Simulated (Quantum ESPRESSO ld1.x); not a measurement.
Input file for ld1.x (Quantum ESPRESSO 7.5):

```
 &input
    atom='Ra',
    iswitch=1,
    rel=1,
    lsd=1,
    dft='PZ',
    config='[Rn] 6d1',
    verbosity='high',
    prefix='ld1',
    max_out_wfc=37,
    file_charge='ld1.rho',
 /
```

It prints:

```
     Program LD1 v.7.5 starts

     --------------------------- All-electron run ----------------------------

     scalar relativistic calculation

     atomic number is 88.00
     dft =PZ   lsd =1 sic =0 latt =0  beta=0.20 tr2=1.0E-14
     Exchange-correlation= PZ
                           (   1   1   0   0   0   0   0)
     mesh =2137 r(mesh) = 100.55081 a.u. xmin = -8.00 dx = 0.00800
     1 Ry =  13.60569312 eV, c = 137.03599908

     n l     nl                  e(Ry)          e(Ha)          e(eV)
     1 0     1S 1( 1.00)   -7656.358749285   -3828.179374643-104170.0675823
     2 0     2S 1( 1.00)   -1407.439819918    -703.719909959 -19149.1942789
     2 1     2P 1( 3.00)   -1185.844944178    -592.922472089 -16134.2424019
     3 0     3S 1( 1.00)    -349.358860896    -174.679430448  -4753.2694512
     3 1     3P 1( 3.00)    -287.145159086    -143.572579543  -3906.8089163
     4 0     4S 1( 1.00)     -85.912962887     -42.956481444  -1168.9054083
     4 1     4P 1( 3.00)     -65.562556577     -32.781278289   -892.0240252
     3 2     3D 1( 5.00)    -229.510324340    -114.755162170  -3122.6470415
     5 0     5S 1( 1.00)     -18.179599777      -9.089799889   -247.3460557
     5 1     5P 1( 3.00)     -12.082402149      -6.041201075   -164.3894558
     4 2     4D 1( 5.00)     -43.868112232     -21.934056116   -596.8560729
     6 0     6S 1( 1.00)      -2.938159051      -1.469079525    -39.9756904
     5 2     5D 1( 5.00)      -5.440674616      -2.720337308    -74.0241492
     4 3     4F 1( 7.00)     -20.402910216     -10.201455108   -277.5957352
     6 1     6P 1( 3.00)      -1.585161799      -0.792580899    -21.5672250
     6 2     6D 1( 1.00)      -0.434394490      -0.217197245     -5.9102381
     1 0     1S 2( 1.00)   -7656.358844386   -3828.179422193-104170.0688762
     2 0     2S 2( 1.00)   -1407.439252793    -703.719626396 -19149.1865628
     2 1     2P 2( 3.00)   -1185.844478390    -592.922239195 -16134.2360646
     3 0     3S 2( 1.00)    -349.358580440    -174.679290220  -4753.2656354
     3 1     3P 2( 3.00)    -287.144866221    -143.572433111  -3906.8049317
     4 0     4S 2( 1.00)     -85.912453576     -42.956226788  -1168.8984788
     4 1     4P 2( 3.00)     -65.562051481     -32.781025741   -892.0171530
     3 2     3D 2( 5.00)    -229.509891763    -114.754945882  -3122.6411560
     5 0     5S 2( 1.00)     -18.177857885      -9.088928942   -247.3223560
     5 1     5P 2( 3.00)     -12.080708535      -6.040354267   -164.3664130
     4 2     4D 2( 5.00)     -43.867521879     -21.933760939   -596.8480407
     6 0     6S 2( 1.00)      -2.929043808      -1.464521904    -39.8516712
     5 2     5D 2( 5.00)      -5.438866499      -2.719433249    -73.9995485
     4 3     4F 2( 7.00)     -20.402270728     -10.201135364   -277.5870345
     6 1     6P 2( 3.00)      -1.567071967      -0.783535983    -21.3211003
     6 2     6D 2( 0.00)      -0.400152738      -0.200076369     -5.4443554

     final scf error:  9.5E-15 reached in  26 iterations

     Etot =  -49922.552811 Ry,  -24961.276406 Ha, -679230.933464 eV
     Total magnetization:    1.00 Bohr mag.

     Ekin =   57746.741352 Ry,   28873.370676 Ha,  785684.441683 eV
     Encl = -125594.761311 Ry,  -62797.380656 Ha,-1708803.780253 eV
     Eh   =   18772.458968 Ry,    9386.229484 Ha,  255412.315884 eV
     Exc  =    -846.991820 Ry,    -423.495910 Ha,  -11523.910778 eV

     normalization and overlap integrals

     s(1S/1S) =  1.000000  <r> =   0.0146  <r2> =    0.0003  r(max) =   0.0088
     s(1S/2S) = -0.048484
     s(1S/3S) = -0.021237
     s(1S/4S) = -0.010712
     s(1S/5S) = -0.005234
     s(1S/6S) = -0.002234
     s(2S/2S) =  1.000000  <r> =   0.0612  <r2> =    0.0045  r(max) =   0.0515
     s(2S/3S) = -0.013881
     s(2S/4S) = -0.006660
     s(2S/5S) = -0.003217
     s(2S/6S) = -0.001370
     s(2P/2P) =  1.000000  <r> =   0.0564  <r2> =    0.0039  r(max) =   0.0436
     s(2P/3P) = -0.010592
     s(2P/4P) = -0.004835
     s(2P/5P) = -0.002217
     s(2P/6P) = -0.000829
     s(3S/3S) =  1.000000  <r> =   0.1579  <r2> =    0.0285  r(max) =   0.1458
     s(3S/4S) = -0.004922
     s(3S/5S) = -0.002287
     s(3S/6S) = -0.000966
     s(3P/3P) =  1.000000  <r> =   0.1612  <r2> =    0.0301  r(max) =   0.1482
     s(3P/4P) = -0.004071
     s(3P/5P) = -0.001797
     s(3P/6P) = -0.000668
     s(4S/4S) =  1.000000  <r> =   0.3440  <r2> =    0.1335  r(max) =   0.3271
     s(4S/5S) = -0.001654
     s(4S/6S) = -0.000682
     s(4P/4P) =  1.000000  <r> =   0.3690  <r2> =    0.1546  r(max) =   0.3460
     s(4P/5P) = -0.001326
     s(4P/6P) = -0.000482
     s(3D/3D) =  1.000000  <r> =   0.1463  <r2> =    0.0250  r(max) =   0.1204
     s(3D/4D) = -0.002992
     s(3D/5D) = -0.001138
     s(3D/6D) = -0.000267
     s(5S/5S) =  1.000000  <r> =   0.7309  <r2> =    0.5974  r(max) =   0.6884
     s(5S/6S) = -0.000437
     s(5P/5P) =  1.000000  <r> =   0.8254  <r2> =    0.7652  r(max) =   0.7639
     s(5P/6P) = -0.000301
     s(4D/4D) =  1.000000  <r> =   0.3845  <r2> =    0.1702  r(max) =   0.3516
     s(4D/5D) = -0.000933
     s(4D/6D) = -0.000216
     s(6S/6S) =  1.000000  <r> =   1.6733  <r2> =    3.1339  r(max) =   1.5199
     s(5D/5D) =  1.000000  <r> =   0.9961  <r2> =    1.1308  r(max) =   0.8822
     s(5D/6D) = -0.000126
     s(4F/4F) =  1.000000  <r> =   0.3877  <r2> =    0.1772  r(max) =   0.3069
     s(6P/6P) =  1.000000  <r> =   2.0983  <r2> =    4.9701  r(max) =   1.8417
     s(6D/6D) =  1.000000  <r> =   3.6348  <r2> =   15.3466  r(max) =   2.9057
     s(1S/1S) =  1.000000  <r> =   0.0146  <r2> =    0.0003  r(max) =   0.0088
     s(1S/2S) = -0.048484
     s(1S/3S) = -0.021237
     s(1S/4S) = -0.010712
     s(1S/5S) = -0.005234
     s(1S/6S) = -0.002240
     s(2S/2S) =  1.000000  <r> =   0.0612  <r2> =    0.0045  r(max) =   0.0515
     s(2S/3S) = -0.013881
     s(2S/4S) = -0.006660
     s(2S/5S) = -0.003217
     s(2S/6S) = -0.001374
     s(2P/2P) =  1.000000  <r> =   0.0564  <r2> =    0.0039  r(max) =   0.0436
     s(2P/3P) = -0.010592
     s(2P/4P) = -0.004835
     s(2P/5P) = -0.002217
     s(2P/6P) = -0.000835
     s(3S/3S) =  1.000000  <r> =   0.1579  <r2> =    0.0285  r(max) =   0.1458
     s(3S/4S) = -0.004922
     s(3S/5S) = -0.002287
     s(3S/6S) = -0.000969
     s(3P/3P) =  1.000000  <r> =   0.1612  <r2> =    0.0301  r(max) =   0.1482
     s(3P/4P) = -0.004071
     s(3P/5P) = -0.001797
     s(3P/6P) = -0.000672
     s(4S/4S) =  1.000000  <r> =   0.3440  <r2> =    0.1335  r(max) =   0.3271
     s(4S/5S) = -0.001654
     s(4S/6S) = -0.000684
     s(4P/4P) =  1.000000  <r> =   0.3690  <r2> =    0.1546  r(max) =   0.3460
     s(4P/5P) = -0.001326
     s(4P/6P) = -0.000486
     s(3D/3D) =  1.000000  <r> =   0.1463  <r2> =    0.0250  r(max) =   0.1204
     s(3D/4D) = -0.002992
     s(3D/5D) = -0.001139
     s(3D/6D) = -0.000270
     s(5S/5S) =  1.000000  <r> =   0.7309  <r2> =    0.5974  r(max) =   0.6884
     s(5S/6S) = -0.000438
     s(5P/5P) =  1.000000  <r> =   0.8254  <r2> =    0.7652  r(max) =   0.7639
     s(5P/6P) = -0.000303
     s(4D/4D) =  1.000000  <r> =   0.3845  <r2> =    0.1702  r(max) =   0.3516
     s(4D/5D) = -0.000933
     s(4D/6D) = -0.000218
     s(6S/6S) =  1.000000  <r> =   1.6695  <r2> =    3.1185  r(max) =   1.5078
     s(5D/5D) =  1.000000  <r> =   0.9959  <r2> =    1.1302  r(max) =   0.8822
     s(5D/6D) = -0.000127
     s(4F/4F) =  1.000000  <r> =   0.3877  <r2> =    0.1772  r(max) =   0.3069
     s(6P/6P) =  1.000000  <r> =   2.0874  <r2> =    4.9158  r(max) =   1.8270
     s(6D/6D) =  1.000000  <r> =   3.6472  <r2> =   15.5488  r(max) =   2.8825

     ------------------------ End of All-electron run ------------------------
```

Run on one thread of a shared host, so times are rough (Intel(R) Xeon(R) Processor @ 2.60GHz): 0.97 s of CPU time, 1 s wall, 26 iterations on 2137 mesh points.
